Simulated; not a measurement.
The numbers below are computed, except where a source is named.
Question: Coulomb parameter of the 5f shell of neutral mendelevium in the model configuration [Rn] 5f11 7s2 7p2, as a second difference U = [E(n + 0.5) + E(n - 0.5) - 2 E(n)] / (0.5)^2 with all orbitals relaxed. "Bare": the charge of the atom changes with n. "Screened": the 7p shell takes up the change at fixed total charge, which measures U(5f,5f) + U(7p,7p) - 2 U(5f,7p). Code: a radial shooting solver on a logarithmic mesh with Libxc functionals. Model: Dirac Kohn-Sham, PBE, spin-unpolarised, spherical densities, point nucleus; open shells are shared between the two j in proportion to 2j + 1. Estimate both.

Answer: U(bare) = 13.073 eV, U(screened by 7p) = 7.039 eV, against the Slater integral F0(5f,5f) = 24.177 eV with frozen orbitals. The step up makes a negative ion, whose loosely bound charge lowers the bare value.

Time and hardware: 5 timed runs behind this took 0.31 to 0.32 s of wall time each (median 0.31 s), on one thread (processor not recorded).
